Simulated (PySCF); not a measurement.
Cl₃Si, SMILES Cl[Si](Cl)Cl (connectivity only; charge and spin as stated), charge +1, multiplicity 1. Heavy atoms are numbered as in [Cl:1][Si:2]([Cl:3])[Cl:4].

The structure is a stationary point at B3LYP-D3(BJ)/def2-SVP. The multiplicity is an assumed one; other spin states were not compared. The isomer is the one that the SMILES or the coordinates give; other isomers of the formula were not compared.

The numbers are results of M06-2X/def2-TZVPD run with PySCF, not measurements.

Mulliken values depend strongly on the basis, most of all with diffuse functions as here. ESP charges are fitted to the potential on shells at 1.4 to 2.0 van der Waals radii. Atomic charges (e), one atom of each kind:

```csv
atom,meta-Löwdin,Mulliken,IAO,ESP fit
Cl1,-0.04,-0.01,-0.08,0.23
Si2,1.12,1.02,1.23,0.31
```
